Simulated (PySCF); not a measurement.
Highest harmonic wavenumber (cm⁻¹) of eight silicon and germanium compounds: PBE-D3(BJ) beside B3LYP-D3(BJ), computed with PySCF for isolated molecules in the bases named; differences from unrounded values. The eight are the first of their class met in an unordered collection, after screening for sound electronic states; none was chosen by its value. Each level has its own optimised geometry.

```csv
molecule,basis,B3LYP-D3(BJ),PBE-D3(BJ),difference
"silene (CH₄Si), SMILES C=[SiH2]",def2-TZVP,3235,3178,-58
"CH5FOSi, SMILES C[Si@H](O)F",def2-SVP,3876,3767,-109
"Si(F)2(Et)(NH2) (C2H7F2NSi), SMILES CC[Si](N)(F)F",def2-SVP,3674,3599,-75
"C2H7FSi2, SMILES F[SiH2]/C=C\[SiH3]",def2-SVP,3105,3044,-60
"C2H6ClFSi2, SMILES F[C@H]1C[SiH2][Si@H]1Cl",def2-SVP,3113,3057,-57
"C3H8GeO, SMILES [GeH3][O]/C=C/C",def2-SVP,3158,3095,-64
"FH6NOSi2, SMILES O[Si@H](F)N[SiH3]",def2-SVP,3888,3779,-110
"Si(F)(Me)(Et)(OH) (C3H9FOSi), SMILES CC[Si](C)(O)F",def2-SVP,3877,3768,-109
```

PBE-D3(BJ) lies below B3LYP-D3(BJ) in 8 and above it in 0 of the eight; the mean signed difference is -80 and the largest -110 cm⁻¹.
